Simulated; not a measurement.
The input:
Input:
```yaml
crystal:
  periodic: [false, false, false]
  atoms:
    - {symbol: S, position_ang: [0.00815214, -0.00667796, 0.11475350]}
    - {symbol: H, position_ang: [-0.52580220, 1.06636048, -0.51777110]}
    - {symbol: H, position_ang: [1.09132467, -0.05802782, -0.69808507]}
    - {symbol: H, position_ang: [-0.69595671, -0.90148537, -0.62019990]}
basis:
  gaussian:
    orbitals: cc-pVTZ
total_charge: 1
magnetization: {spin_polarized: false}
correlation: {method: bccd}
```

### Question
What is the frozen-core MP2/cc-pVTZ correlation energy, which this run gives before the coupled-cluster cycles?

### Answer
-0.1876 Eh

### Question
What is the computed number of basis functions (BCCD/cc-pVTZ)?

### Answer
76

### Question
Give the total energy at the level BCCD/cc-pVTZ.

### Answer
-399.2076 Eh
